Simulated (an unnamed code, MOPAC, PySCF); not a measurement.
adamantane-like cage (HGe)3(2,2,2-trifluoroethylGe)O6, neutral singlet in the gas phase. 

Cartesian coordinates (Å):
```xyz
20

Ge     0.1156     0.4455     0.2970
Ge     0.1200    -1.7014    -1.8313
Ge    -1.9124     0.5456    -1.9452
Ge    -2.1268    -1.5831     0.2016
O      1.0510    -0.6684    -0.7199
O     -0.8523     1.4344    -0.8230
O     -1.0553    -0.5561     1.1854
O     -2.9503    -0.4710    -0.9179
O     -1.0487    -2.5720    -0.8104
O     -0.8487    -0.5812    -2.8188
H      0.9932    -2.6241    -2.6594
H     -2.6991     1.4583    -2.8667
H     -3.0884    -2.4096     1.0339
C      1.1564     1.5641     1.4745
C      2.4979     1.0012     1.8588
F      3.3190     0.9262     0.8115
F      3.0920     1.7669     2.7793
F      2.3822    -0.2263     2.3762
H      0.5582     1.7112     2.3849
H      1.2965     2.5398     0.9892
```
Charge 0, multiplicity 1.

All levels are single points at this geometry (PBE0-D3(BJ)/def2-SVP); Pople sets use spherical d functions. Orbital energies aren't observables, and empty levels follow the basis.

PM3 in MOPAC gives gap (eV) = 9.65.

Question: Estimate the gap (eV) from each of these levels: B3LYP-D3(BJ)/def2-SVP in the unnamed code; CAM-B3LYP-D3(BJ)/def2-SVP in the unnamed code; PBE-D3(BJ)/def2-SVP in the unnamed code; B3LYP/6-31G* in PySCF; HF/6-31G* in PySCF; AM1 in MOPAC; PM6 in MOPAC; PM7 in MOPAC.

Answer: 
```json
[
 {"level": "B3LYP-D3(BJ)/def2-SVP in the unnamed code", "gap (eV)": "8.08"},
 {"level": "CAM-B3LYP-D3(BJ)/def2-SVP in the unnamed code", "gap (eV)": "11.22"},
 {"level": "PBE-D3(BJ)/def2-SVP in the unnamed code", "gap (eV)": "5.94"},
 {"level": "B3LYP/6-31G* in PySCF", "gap (eV)": "7.94"},
 {"level": "HF/6-31G* in PySCF", "gap (eV)": "16.52"},
 {"level": "AM1 in MOPAC", "gap (eV)": "11.04"},
 {"level": "PM6 in MOPAC", "gap (eV)": "10.88"},
 {"level": "PM7 in MOPAC", "gap (eV)": "9.17"}
]
```
